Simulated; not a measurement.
Consider the ligand exchange at the Si–C bond: `C[SiH2][SiH](C)F` + H₂S → `C[SiH](F)[SiH2]S` + CH₄.

Isolated molecules relaxed with PBE0-D4/def2-TZVP; ΔE leaves out vibrations. CCSD(T)/CBS is the MP2 limit (def2-TZVPP, def2-QZVPP) plus CCSD(T) − MP2 in def2-TZVPP, frozen cores. This one scheme is used for every species. One conformer a species, not always the lowest.

`C[SiH2][SiH](C)F`:

Cartesian coordinates in Å:
```
C -0.241 0.517 -2.498
Si -0.642 0.739 -0.679
Si 0.552 -0.758 0.676
C 0.272 -0.492 2.496
F 2.126 -0.575 0.366
H 0.825 0.675 -2.677
H -0.494 -0.493 -2.829
H -0.800 1.228 -3.110
H -2.097 0.509 -0.435
H -0.340 2.135 -0.247
H 0.218 -2.167 0.316
H 0.871 -1.188 3.088
H 0.532 0.527 2.792
H -0.781 -0.658 2.740
```

H₂S:

Cartesian coordinates in Å:
```
S -0.157 -0.581 0.146
H -0.292 0.168 -0.958
H 0.449 0.413 0.812
```

`C[SiH](F)[SiH2]S`:

```xyz
12

C    -1.560    1.090   -0.317
Si   -0.267    0.032   -1.128
F    -0.962   -1.298   -1.705
Si    1.417   -0.597    0.382
S     0.407   -1.321    2.129
H    -1.109    2.018    0.047
H    -2.012    0.578    0.535
H    -2.349    1.349   -1.027
H     0.344    0.740   -2.287
H     2.318   -1.634   -0.189
H     2.249    0.593    0.716
H     1.523   -1.549    2.843
```

CH₄:

```xyz
5

C     0.000    0.000    0.000
H    -0.400    0.382   -0.939
H    -0.817   -0.171    0.700
H     0.694    0.727    0.422
H     0.524   -0.938   -0.183
```

| species | CCSD(T)/CBS(def2) energy (Eh) |
| --- | --- |
| `C[SiH2][SiH](C)F` | -759.55623 |
| H₂S | -398.97279 |
| `C[SiH](F)[SiH2]S` | -1118.09126 |
| CH₄ | -40.46206 |

(1) Work out ΔE.

Largest T1 diagnostic among the species: 0.012.

Results:

(1) ΔE = (-1118.09126) + (-40.46206) − (-759.55623) − (-398.97279) = -0.02430 Eh = -0.66 eV.

The D4 term adds −0.04 eV with B3LYP and −0.02 eV with PBE0; it sums over pairs of atoms, weighted by their polarisabilities, and B3LYP, whose exchange is more repulsive, gets the larger term.

B3LYP here is the variant with VWN-RPA as its local correlation; programs differ in this.

Wall times of runs on species here (3 to 14 atoms): PBE0-D4/def2-TZVPP single point (4 runs), 0.25 to 4.3 s each on 2 to 4 threads; PBE0-D4/def2-TZVP vibrational analysis (3 runs), 1.7 s to 1.8 min each on 2 to 4 threads; CCSD(T)/def2-QZVPP single point (2 runs), 4.8 to 8 s each on 2 threads; PBE0-D4/def2-TZVP relaxation (4 runs), 0.6 to 65 s each on 2 to 4 threads; MP2/def2-QZVPP single point (2 runs), 14 to 28 s each on 4 threads; CCSD(T)/def2-TZVPP single point (4 runs), 0.3 s to 4.3 min each on 2 to 4 threads. They ran on AMD EPYC 9R45 or Intel Xeon Platinum 8259CL (where recorded). Some hosts were shared, so the times are rough. The program was a development build.
